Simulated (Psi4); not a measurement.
C4H3S (SMILES [c-]1ccsc1), charge -1, singlet, at a GFN2-xTB geometry (a gas-phase anion, which may not be bound at this level).

Input for Psi4:
```
memory 2 GB

molecule {
-1 1
  S    -0.00537468   -0.04815724    1.21841919
  C     0.01986202    1.30772605   -0.16320033
  C    -0.01696070   -1.17565525   -0.08708173
  C     0.01720962    0.81295480   -1.37105401
  C    -0.00405720   -0.62093181   -1.32562868
  H     0.03299419    2.30566269    0.24093354
  H    -0.03341327   -2.22952851    0.16092592
  H    -0.00990838   -1.25018105   -2.21477794
}

set basis 6-31g

energy('pbe')
print_variables()
```

Problem. Estimate the nuclear repulsion energy that Psi4 1.11 with PBE/6-31G returns for this input.

Solution. 188.7204 Eh

Problem. What number of basis functions does PBE/6-31G give?

Solution. 55

Problem. What total energy does PBE/6-31G give?

Solution. -551.8937 Eh

A gas-phase anion may not be bound at this level; its values then depend on the basis.
